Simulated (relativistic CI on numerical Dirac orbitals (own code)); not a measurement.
## Fl XCVII: q coefficients and field-shift factors

Method of calculation: Dirac-Coulomb-Breit CI, separate exchange-only KLI orbitals for each configuration, derivatives by finite differences, unscaled Slater integrals, QED left out (own radial code, finite nucleus).

Configurations in the expansion (outside the closed core [Ne]): 3s²3p⁶, 3s²3p⁵3d, 3s²3p⁴3d², 3s3p⁶3d, 3p⁶3d², 3s3p⁵3d², 3s²3p⁴3d4s, 3s²3p⁵4s. Levels of other configurations are missing.

With x = (α/α₀)² − 1 an excitation energy changes as ω = ω₀ + qx; K = 2q/ω₀ is the relative enhancement. Terms are leading LS components, so labels can repeat. The field-shift factor is F = δν/δ⟨r²⟩ for the transition from the lowest level.

Lowest level 3s²3p⁶ ¹S0.

```csv
Level,ω₀ (cm⁻¹),q (cm⁻¹),F (GHz/fm²)
3s²3p⁵3d ³P°0,3522070,450000,1060
3s²3p⁵3d ³P°1,3699585,449200,1080
3s²3p⁵3d ³F°3,3705339,406300,1090
3s²3p⁵3d ³D°2,3777590,435900,1080
3s²3p⁴3d² ⁵D0,7181477,942300,2270
3s²3p⁴3d² ³F3,7314813,901800,2290
3s²3p⁴3d² ⁵D1,7316306,940200,2260
3s²3p⁴3d² ³G4,7366948,871900,2290
3s²3p⁴3d² ³F2,7368590,926300,2260
3s²3p⁴3d² ³F2,7569194,947300,2250
3s²3p⁴3d² ³P2,7783276,969000,2290
3s²3p⁴3d² ³P0,8072361,1.018e+06,2270
3s²3p⁵3d ³F°4,8217716,5.267e+06,2600
3s²3p⁵3d ¹D°2,8303151,5.3e+06,2550
3s²3p⁵3d ³D°3,8453656,5.304e+06,2580
3s²3p⁵3d ¹P°1,8866049,5.347e+06,2590
3s²3p⁴3d² ⁵F4,11777768,5.739e+06,3770
3s²3p⁴3d² ⁵G5,11813160,5.711e+06,3770
3s²3p⁴3d² ³F3,11887916,5.754e+06,3740
3s²3p⁴3d² ³P2,11903414,5.78e+06,3750
3s²3p⁴3d² ⁵D4,11956812,5.731e+06,3780
3s²3p⁴3d² ³G5,11987826,5.707e+06,3780
3s²3p⁴3d² ⁵P3,11987913,5.783e+06,3770
```

At this charge energies of transitions that change n are usually good to better than 1 %, and those within a shell (Δn = 0) to a few per cent.

Task: Which transition from the lowest level has the largest |K|?

Result: 3s²3p⁵3d ³F°4 at 8217716 cm⁻¹, K = 1.28.
